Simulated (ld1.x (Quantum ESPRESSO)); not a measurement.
Pseudopotential generation for europium: PAW, PBE, fully relativistic.

* Element: europium (Eu)
* Generator: ld1.x (Quantum ESPRESSO) 7.5
* Type: PAW
* Functional: PBE
* Relativity: fully relativistic
* Frozen core: [Kr] 4d10 5s2
* Valence charge: 15
* Reference configuration: 4f7 5p6 5d0 6s2 6p0
* Partial waves: 6s (bound): rcut 3.20, rcutus 3.90 bohr; 6s channel at 2.75 Ry: rcut 3.20, rcutus 3.90 bohr; 5p (bound): rcut 2.60, rcutus 3.35 bohr; 6p (bound, empty): rcut 2.60, rcutus 3.35 bohr; 5d (bound, empty): rcut 2.55, rcutus 3.45 bohr; 5d channel at 0.95 Ry: rcut 2.55, rcutus 3.45 bohr; 4f (bound): rcut 1.40, rcutus 1.55 bohr; 4f channel at 0.95 Ry: rcut 1.40, rcutus 1.55 bohr
* Local potential: all-electron potential smoothed inside 1.65 bohr (lloc = -1)
* Core correction: a·sin(br)/r model core, default radius (core density twice the valence density)
* Augmentation charge: BESSEL, radius 1.60 bohr

Open shells are filled in proportion to 2j + 1 (rel_dist='average').

All-electron outer shells of the reference configuration (PBE, scalar-relativistic, ld1.x):

| shell | level (eV) | outermost node (bohr) | outermost maximum (bohr) |
| --- | --- | --- | --- |
| 4d | -134.83 | 0.27 | 0.57 |
| 5s | -44.66 | 0.67 | 1.23 |
| 5p | -23.77 | 0.72 | 1.41 |
| 6s | -3.62 | 1.67 | 3.60 |
| 4f | -2.72 | – | 0.60 |
| 5d | -1.56 | 0.82 | 2.16 |
| 6p | -1.20 | 2.02 | 4.93 |

(1) Is a potential produced?

Answers

(1) No. ld1.x (Quantum ESPRESSO) 7.5 stopped with "new_paw_hamiltonian: negative rho": the pseudo-density turned negative during the self-consistent test, most likely because a state had been found with a wrong node count and its wave set to zero before. Before that it printed "Warning: n=1, l=0 expected 0 nodes, found 1".

Run time: the run behind this lasted 1.3 s of wall time on one thread (processor not recorded).
